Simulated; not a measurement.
Co(NO)(CO)3 (CoC₃NO₄). Total charge 0; singlet. Geometry r2SCAN-D4/def2-SVP.

Cartesian coordinates in Å:
```
Co -0.161 -0.007 -0.036
N -1.767 -0.083 -0.381
O -2.893 -0.138 -0.621
C 0.925 -0.007 -1.461
O 1.599 -0.008 -2.389
C 0.459 -1.360 0.961
O 0.830 -2.238 1.599
C 0.352 1.449 0.873
O 0.655 2.391 1.455
```

The 6-31G sets use Cartesian d functions. LC-ωPBE has ω = 0.4 bohr⁻¹. The restricted singlet is unstable towards broken spin symmetry in Hartree–Fock (as tested in another run); at HF/6-31G this wasn't settled.

Task: Estimate the orbital energies around the gap (eV) with HF/6-31G, PBE-D4/def2-TZVP, PBE-D4/def2-TZVPD, PBE0-D4/def2-SVP, LC-ωPBE/def2-TZVP.

Result: 
| orbital | HF/6-31G | PBE-D4/def2-TZVP | PBE-D4/def2-TZVPD | PBE0-D4/def2-SVP | LC-ωPBE/def2-TZVP |
| --- | --- | --- | --- | --- | --- |
| HOMO−9 | -18.24 | -11.48 | -11.52 | -13.23 | -16.40 |
| HOMO−8 | -18.19 | -11.48 | -11.52 | -13.23 | -16.40 |
| HOMO−7 | -18.08 | -11.35 | -11.39 | -13.12 | -16.27 |
| HOMO−6 | -18.00 | -11.23 | -11.27 | -12.90 | -16.04 |
| HOMO−5 | -16.88 | -11.23 | -11.27 | -12.90 | -16.04 |
| HOMO−4 | -14.49 | -7.67 | -7.71 | -8.96 | -11.63 |
| HOMO−3 | -13.98 | -7.67 | -7.71 | -8.96 | -11.63 |
| HOMO−2 | -11.53 | -6.74 | -6.78 | -7.92 | -10.59 |
| HOMO−1 | -10.82 | -6.45 | -6.49 | -7.31 | -9.91 |
| HOMO | -8.68 | -6.45 | -6.49 | -7.31 | -9.91 |
| LUMO | 1.80 | -3.41 | -3.46 | -2.18 | 0.01 |
| LUMO+1 | 2.00 | -3.41 | -3.46 | -2.18 | 0.01 |
| LUMO+2 | 2.06 | -2.03 | -2.08 | -0.86 | 1.53 |
| LUMO+3 | 2.62 | -1.87 | -1.92 | -0.74 | 1.67 |
| LUMO+4 | 2.68 | -1.86 | -1.92 | -0.74 | 1.67 |
| LUMO+5 | 2.94 | -1.70 | -1.76 | -0.41 | 1.98 |

Cost: 5 timed runs behind this (inputs of 9 atoms) needed 1.2 to 3.6 s of wall time each (median 1.9 s), on 4 threads of Intel Xeon 6975P-C. For example: PBE0-D4/def2-SVP single point, 1.4 s; PBE-D4/def2-TZVP single point, 1.9 s; PBE-D4/def2-TZVPD single point, 2.9 s; LC-wPBE/def2-TZVP single point, 3.6 s. Launch command: `dft run in.yaml --threads 4 --pin off --events-out ev --progress --plain --max-ram 8704MiB`. This isn't a like-for-like benchmark. The hosts were shared, so the times are rough. The program was a development build.
